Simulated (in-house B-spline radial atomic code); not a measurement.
Rf⁴⁺. Computed with a B-spline radial atomic code. Model: all-electron spherical atom, spin shells full or empty, radial basis limit, no spin-orbit coupling, Breit or QED, empty-state partial waves extrapolated as (l+1/2)^-4, RPA, G0W0 and static COHSEX of the highest shell as one setting changes (uncorrelated shells keep exact exchange).

Empty levels are discrete states of a finite basis, so the steps are uneven.

Without the two-electron picture change, core correlation of heavy ions comes too large.

Given: element Rf; charge 4; filled core Rn; hamiltonian one-electron scalar X2C; mean-field start PBE; highest l of empty states 9; nuclear rms radius 5.9532 fm; lowest nl shells left uncorrelated 12; highest mean-field shell 5f; box radius 11.96 bohr.

Shell: 5f 7 7 (electrons up and down).

| highest empty level kept (hartree) | RPA correlation energy (hartree) | G0W0 level (eV) | G0W0 minus most complete (meV) | COHSEX level (eV) | linearised minus solved G0W0 (meV) |
| --- | --- | --- | --- | --- | --- |
| 8.33 | -1.5895 | -63.803 | 1495.8 | -65.857 | -40.4 |
| 16.67 | -1.9536 | -64.275 | 1023.8 | -67.233 | -45.4 |
| 29.17 | -2.196 | -64.636 | 662.2 | -68.317 | -49.8 |
| 50 | -2.4507 | -65.027 | 271.3 | -69.596 | -54.8 |
| 83.33 | ? | ? | ? | ? | ? |
| 150 | ? | ? | ? | ? | ? |
| 250 | -2.6176 | -65.287 | 11.2 | -70.549 | -58.3 |
| 500 | -2.6231 | -65.295 | 3.8 | -70.578 | -58.4 |
| 1000 | -2.625 | -65.297 | 1.2 | -70.593 | -58.4 |
| 2083.3 | -2.6257 | -65.299 | 0.1 | -70.598 | -58.5 |
| 5000 | -2.6258 | -65.299 | 0 | -70.598 | -58.5 |
| 16667 | -2.6258 | -65.299 | 0 | -70.599 | -58.5 |

(1) What follows for highest empty level kept = 83.33?

(2) What follows for highest empty level kept = 150?

## Answers

(1) RPA correlation energy -2.5373 hartree; G0W0 level -65.168 eV; G0W0 minus most complete 130.3 meV; COHSEX level -70.112 eV; linearised minus solved G0W0 -56.7 meV.

(2) RPA correlation energy -2.6008 hartree; G0W0 level -65.264 eV; G0W0 minus most complete 34.9 meV; COHSEX level -70.461 eV; linearised minus solved G0W0 -58 meV.

Run times: 12 timed runs behind this took 2 to 2.7 s of wall time each (median 2.3 s), on one thread of Arm Neoverse N1. The hosts were shared with other jobs.
